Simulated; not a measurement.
C18 (started as a model of: cyclo[18]carbon), relaxed as a singlet with RKS PBE-D4/def2-SVP, starting from the GFN2-xTB geometry. Force threshold 0.03 eV/Å.

Start:

| atom | x (Å) | y (Å) | z (Å) |
| --- | --- | --- | --- |
| C1 | 2.379 | 2.224 | 1.706 |
| C2 | 1.619 | 1.917 | 2.684 |
| C3 | 0.669 | 1.372 | 3.339 |
| C4 | -0.365 | 0.667 | 3.594 |
| C5 | -1.352 | -0.121 | 3.414 |
| C6 | -2.179 | -0.895 | 2.825 |
| C7 | -2.739 | -1.562 | 1.892 |
| C8 | -2.969 | -2.041 | 0.731 |
| C9 | -2.842 | -2.271 | -0.517 |
| C10 | -2.371 | -2.230 | -1.703 |
| C11 | -1.618 | -1.917 | -2.685 |
| C12 | -0.668 | -1.375 | -3.343 |
| C13 | 0.362 | -0.665 | -3.596 |
| C14 | 1.349 | 0.125 | -3.417 |
| C15 | 2.172 | 0.897 | -2.822 |
| C16 | 2.737 | 1.563 | -1.891 |
| C17 | 2.970 | 2.040 | -0.730 |
| C18 | 2.846 | 2.270 | 0.519 |

(1) Estimate the energy that the relaxation releases and the steps that it takes.

(2) Does the start keep its bonding and symmetry?

(3) Predict the relaxed structure.

Results:

(1) 0.31 eV, in 11 steps; 31 s on 4 threads of Arm Neoverse V2 on a shared host. The force fell under the threshold at step 3, but the optimiser went on and released 0.013 eV more. No frequencies were taken in this run, so the end may be a saddle point.

(2) By distances, no bond broke or formed. The bond that changes most is C4–C5, from 1.28 to 1.30 Å (atoms count from 1). Point group D18h at the start, D18h at the end, both within 0.05 Å; within 0.015 Å the end is D9h.

(3) 
```xyz
18

C     2.400    2.254    1.724
C     1.650    1.955    2.739
C     0.675    1.392    3.382
C    -0.370    0.680    3.668
C    -1.366   -0.123    3.457
C    -2.217   -0.913    2.879
C    -2.768   -1.580    1.913
C    -3.025   -2.079    0.745
C    -2.875   -2.298   -0.524
C    -2.420   -2.271   -1.739
C    -1.638   -1.939   -2.718
C    -0.682   -1.400   -3.409
C     0.366   -0.672   -3.639
C     1.376    0.125   -3.484
C     2.200    0.906   -2.857
C     2.792    1.591   -1.928
C     3.004    2.059   -0.738
C     2.899    2.313    0.529
```
Bond lengths: 18 × C–C 1.30 Å.
